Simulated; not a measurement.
`C[O+]1[BH2-][O+](C)[BH2-]1`. The species carries charge 0 and has multiplicity 1.

Cartesian coordinates in Å:
```
C -1.821 1.323 -0.105
O -0.589 0.950 0.487
B 0.683 0.848 -0.376
O 1.067 -0.411 0.424
C 1.642 -1.524 -0.236
B -0.371 -0.496 0.971
H -1.738 2.353 -0.450
H -2.054 0.664 -0.945
H -2.601 1.253 0.653
H 0.408 0.566 -1.521
H 1.442 1.763 -0.204
H 1.004 -1.850 -1.061
H 1.758 -2.331 0.488
H 2.621 -1.231 -0.615
H -1.035 -1.274 0.323
H -0.414 -0.603 2.167
```

Question: What are the harmonic wavenumbers in cm⁻¹ at PBE0-D4/def2-TZVP (finite differences of forces, unscaled)? (Best estimate.)

Answer: Computed: 80, 159, 163, 249, 275, 290, 314, 517, 656, 690, 809, 872, 876, 907, 918, 981, 1108, 1112, 1185, 1188, 1196, 1199, 1222, 1227, 1232, 1252, 1475, 1476, 1490, 1490, 1490, 1492, 2471, 2491, 2572, 2580, 3052, 3053, 3138, 3139, 3159, 3159.

Question: Is this a minimum?

Answer: Yes, all 42 modes are real.

Question: Give the ideal-gas thermochemistry at 298.15 K and 1 bar (rigid rotor, harmonic oscillator; point group C2v, symmetry number 2).

Answer: Zero-point energy 349.3 kJ/mol; H(298) − E = 371.9 kJ/mol; entropy 343.8 J/(mol·K), of which translation 164.7, rotation 104.8, vibration 74.3; G(298) − E = 269.4 kJ/mol. Modes under 100 cm⁻¹ are hindered rotations or soft bends, so the harmonic entropy is rough.

Question: Rotational constants (cm⁻¹)?

Answer: 0.2872, 0.07815, 0.07075.

Wall-clock times of runs on this molecule (16 atoms): PBE0-D4/def2-TZVP relaxation, 35 s; PBE0-D4/def2-TZVP vibrational analysis, 4 min. They ran on 4 threads of Intel Xeon Platinum 8488C. The hosts were shared with other jobs. The program was a development build.
